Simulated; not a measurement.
The numbers below are computed, except where a source is named.
Sm IV, 59 electrons, occupied as [Kr] 4d10 4f5 5s2 5p5.5 6s0.5 (fractional occupations, a model configuration). Level of theory: Dirac Kohn-Sham, RPBE, spin-unpolarised, spherical densities, point nucleus; open shells are shared between the two j in proportion to 2j + 1 (a radial shooting solver on a logarithmic mesh with Libxc functionals).

Unscreened Slater integrals over Kohn-Sham orbitals (hartree). Large and small components are both included. Empty in this configuration: 5d3/2.

integral            value
F0(6s1/2,6s1/2)   0.28135
F0(6s1/2,4f7/2)   0.36373
G3(6s1/2,4f7/2)  0.017384
F0(6s1/2,4f5/2)   0.36404
G3(6s1/2,4f5/2)  0.017143
F0(6s1/2,5p3/2)   0.34148
G1(6s1/2,5p3/2)  0.032341
F0(6s1/2,5d3/2)   0.32267
G2(6s1/2,5d3/2)  0.083414
F0(4f7/2,4f7/2)    1.0301
F2(4f7/2,4f7/2)   0.48466
F4(4f7/2,4f7/2)   0.30302
F6(4f7/2,4f7/2)   0.21769
F0(4f7/2,4f5/2)    1.0354
F2(4f7/2,4f5/2)   0.48733
F4(4f7/2,4f5/2)   0.30472
G2(4f7/2,4f5/2)   0.48639
G4(4f7/2,4f5/2)   0.30416
G6(4f7/2,4f5/2)   0.21852
F0(4f7/2,5p3/2)   0.67205
F2(4f7/2,5p3/2)   0.23938
G2(4f7/2,5p3/2)   0.12760
G4(4f7/2,5p3/2)  0.098583
F0(4f7/2,5d3/2)   0.52802
F2(4f7/2,5d3/2)   0.14793
G3(4f7/2,5d3/2)  0.060676
G5(4f7/2,5d3/2)  0.046175
F0(4f5/2,4f5/2)    1.0408
F2(4f5/2,4f5/2)   0.49007
F4(4f5/2,4f5/2)   0.30647
F0(4f5/2,5p3/2)   0.67347
F2(4f5/2,5p3/2)   0.23801
G2(4f5/2,5p3/2)   0.12537
G4(4f5/2,5p3/2)  0.097115
F0(4f5/2,5d3/2)   0.52875
F2(4f5/2,5d3/2)   0.14664
G1(4f5/2,5d3/2)  0.073554
G3(4f5/2,5d3/2)  0.059495
F0(5p3/2,5p3/2)   0.56513
F2(5p3/2,5p3/2)   0.30659
F0(5p3/2,5d3/2)   0.47531
F2(5p3/2,5d3/2)   0.23819
G1(5p3/2,5d3/2)   0.28569
G3(5p3/2,5d3/2)   0.17759
F0(5d3/2,5d3/2)   0.42081
F2(5d3/2,5d3/2)   0.22256

Cost: the run behind this took 0.21 s on one thread (processor not recorded).
